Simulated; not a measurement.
Reactions of `CNC[AsH2]`.

Calculated with an electronic-structure code (gas phase, PBE0-D4/def2-TZVP geometries, no zero-point term in ΔE). CCSD(T)/CBS is the MP2 limit (def2-TZVPP, def2-QZVPP) plus CCSD(T) − MP2 in def2-TZVPP, frozen cores. This one scheme is used for every species. Functionals use def2-TZVPP. For As, Ge outer-core shells are correlated without core-valence functions, which leaves a few kJ/mol of doubt a bond. Scalar relativity is left out up to krypton. Each species was taken in one conformer, which may not be the lowest.

```csv
reaction,CCSD(T)/CBS(def2) (kcal/mol)
`CNC[AsH2]` + NH₃ → `CNCN` + arsine,6.8
`CNC[AsH2]` + `N[SiH3]` → `[SiH3]N[AsH2]` + dimethylamine,0.0
`CNC[AsH2]` + H₂ → arsine + dimethylamine,-11.7
`CNC[AsH2]` + `S[S][GeH3]` → `[GeH3][S]S[AsH2]` + dimethylamine,-12.9
`CNC[AsH2]` + CH₃SH → `CS[AsH2]` + dimethylamine,?
```

Q: Fill in the missing values. (An estimate is asked.)

A: Computed: `CNC[AsH2]` + CH₃SH → `CS[AsH2]` + dimethylamine: -11.1 kcal/mol.

Largest T1 diagnostic: 0.013, for `[GeH3][S]S[AsH2]`.

Wall times of runs on species here: PBE0-D4/def2-TZVP vibrational analysis (11 runs), 0.15 s to 3.4 min each. They ran on 2 to 4 threads of various AMD EPYC, Arm Neoverse and Intel Xeon processors (where recorded). Some shared hosts; development build.
